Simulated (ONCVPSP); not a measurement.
## Cutoff test, promethium, ONCV

```
Element                 : Pm
Generator               : ONCVPSP 4.0.1
Type                    : optimised norm-conserving Vanderbilt (ONCV)
Functional              : LDA (Perdew-Wang 92)
Relativity              : fully relativistic
Frozen core             : [Kr] 4d10 4f4
Valence charge          : 11
Reference configuration : 5s2 5p6 5d1.5 6s1.5
Partial waves           : 5s+6s: rc 2.30 bohr, ncon 3, nbas 6, qcut 6.1 1/bohr, 2 projectors; 5p: rc 2.20 bohr, ncon 3, nbas 6, qcut 5.8 1/bohr, 1 projector; 5d: rc 2.80 bohr, ncon 4, nbas 8, qcut 6.8 1/bohr, 2 projectors, debl 3.6 Ha
Local potential         : polynomial inside 2.10 bohr (lpopt 5, dvloc0 6 Ha)
Core correction         : Teter function, fcfact 3.5, rcfact 1.7
```

Open shells are filled in proportion to 2j + 1.

Q: For each optimised wave give the share of its norm inside rc, the residual kinetic energy above qcut (Ha) and the cutoffs (Ha) for errors of 10, 1, 0.1 and 0.01 mHa per electron.

A:

| wave | norm inside rc | residual KE | 10 mHa | 1 mHa | 0.1 mHa | 0.01 mHa |
| --- | --- | --- | --- | --- | --- | --- |
| 5s | 0.955 | 1.6e-07 | 8.5 | 11.5 | 13.8 | 15.7 |
| 6s | 0.066 | 6.6e-08 | 6.0 | 10.1 | 12.9 | 15.1 |
| 5p j=3/2 | 0.824 | 2.3e-06 | 4.3 | 9.9 | 13.0 | 15.2 |
| 5p j=1/2 | 0.866 | 2.0e-06 | 4.9 | 7.2 | 12.6 | 14.8 |
| 5d j=5/2 | 0.529 | 1.8e-09 | 5.2 | 7.7 | 10.0 | 12.1 |
| d projector 2 j=5/2 | 0.208 | 8.9e-08 | 7.7 | 11.8 | 18.4 | 20.3 |
| 5d j=3/2 | 0.555 | 1.8e-09 | 5.5 | 8.1 | 10.4 | 12.7 |
| d projector 2 j=3/2 | 0.210 | 8.9e-08 | 7.9 | 11.6 | 18.4 | 20.3 |

The occupied waves need 11 Ha and 14 Ha for 1 and 0.1 mHa.

The ONCVPSP run behind this took 7 s of wall time on one thread (processor not recorded).
